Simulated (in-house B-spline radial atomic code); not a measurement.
**RPA and G0W0 on Hartree-Fock: Ac⁶⁺**

Configuration [Xe] 4f14 5d10 6s2 6p3, highest spin, mean-field start Hartree-Fock. Computed with an all-electron radial atomic-structure program (B-spline basis): all electrons, scalar-relativistic (spin-free one-electron X2C), finite nucleus, each spin shell either full or empty, empty states to l = 9 with an (l + 1/2)⁻⁴ tail; G0W0 by contour deformation at full frequency.

Without the two-electron picture change, the correlation of inner shells comes somewhat too large for so heavy an element.

Spin-orbit coupling, left out, splits p levels strongly here.

Command:
```bash
python run_gw.py task.json out
```
Settings (radii: box in bohr, nucleus in fm):
```
Z                        89
electrons                83
configuration            [Xe] 4f14 5d10 6s2 6p3
hamiltonian              x2c
method                   hf
lmax                     9
rms_radius               5.66974
spin_polarised           True
box_radius               9.29
intervals                66
```

Run time, properties included: 17 s on 1 thread of Arm Neoverse N1, with other jobs on the host.

Energies (hartree):

| term | value |
| --- | --- |
| mean-field total | -25697.38423 |
| Hartree-Fock functional on these orbitals | -25697.38424 |
| direct second order | -7.9603 |
| second-order exchange | 1.9865 |
| SOSEX correction | 1.9009 |

(1) What is the RPA correlation energy, and what remains with SOSEX?

Quasi-particle levels (eV):

| level | occupied | mean field | Σx - vxc | Σc | QP weight | G0W0 |
| --- | --- | --- | --- | --- | --- | --- |
| 6p up | yes | -83.81 | 0.00 | ? | ? | ? |
| 6s down | yes | -101.38 | 0.00 | -2.75 | 0.974 | -104.12 |
| 6s up | yes | -110.90 | 0.00 | 2.25 | 0.873 | -108.65 |
| 5d down | yes | -154.59 | 0.00 | 0.15 | 0.958 | -154.44 |
| 6p down | no | -67.08 | 0.00 | -2.22 | 0.974 | -69.30 |

G0W0 = mean field + (Σx - vxc) + Σc, with Σc (partial-wave tail included) taken at the quasi-particle energy. Only the outer levels were computed.

(2) Where does G0W0 put 6p up?

## Answers

(1) RPA gives -7.1993 hartree (-2.36 eV per electron); RPA + SOSEX gives -5.2983, and the second-order doubles (MP2) -5.9738 hartree. SOSEX takes back 26 % of the RPA value.

(2) At -84.73 eV, with Σc = -0.92 eV and a quasi-particle weight of 0.975. The tabulated removal energy is 79 ± 2 eV (NIST, tabulated theory); the calculation leaves out spin-orbit coupling, Breit and QED terms, and what these don't explain is the method's own error.
